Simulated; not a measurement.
Ionisation ladder of rhodium, from Rh I to Rh V. Each ion is in the ground configuration listed by NIST, and IE = E(next ion) - E(this ion). Calculated with a radial shooting solver on a logarithmic mesh with Libxc functionals: scalar-relativistic Kohn-Sham, PBE, spin-unpolarised, spherical densities, point nucleus.

| species | configuration | E (hartree) | IE, Delta-SCF (eV) | -e(HOMO) (eV) | HOMO | IE, NIST (eV) | kind | error (eV) |
|---|---|---|---|---|---|---|---|---|
| Rh I | [Kr] 4d8 5s1 | -4784.11585 | 7.461 | 4.300 | 5s | 7.459 | exp. | +0.002 |
| Rh II | [Kr] 4d8 | -4783.84167 | 19.511 | 13.583 | 4d | 18.080 | semi-emp. | +1.431 |
| Rh III | [Kr] 4d7 | -4783.12466 | 32.505 | 25.742 | 4d | 31.060 | semi-emp. | +1.445 |
| Rh IV | [Kr] 4d6 | -4781.93013 | 46.946 | 39.511 | 4d | 42 | theory | +4.946 |
| Rh V | [Kr] 4d5 | -4780.20488 | 62.600 | 54.592 | 4d | 63 | theory | -0.400 |

Reference values: NIST Atomic Spectra Database (exp. = measured, semi-emp. = semi-empirical, theory = theoretical value adopted there). The ionisation energy per charge of the ion left behind rises most, in proportion, at Rh II ([Kr] 4d8), from 7.461 to 9.755 eV. Against the entries that are not theoretical the mean signed error is +4.2 % and the largest +7.9 %. Spin polarisation and multiplet splitting are left out, so open shells lie too high by an amount that depends on their filling.

Beside tabulated values, note that spin-unpolarised runs miss the spin-polarisation part of the exchange energy of open shells.

Cost: 6 timed runs behind this needed 0.11 to 3.4 s of wall time each (median 0.12 s), on one thread (processor not recorded).
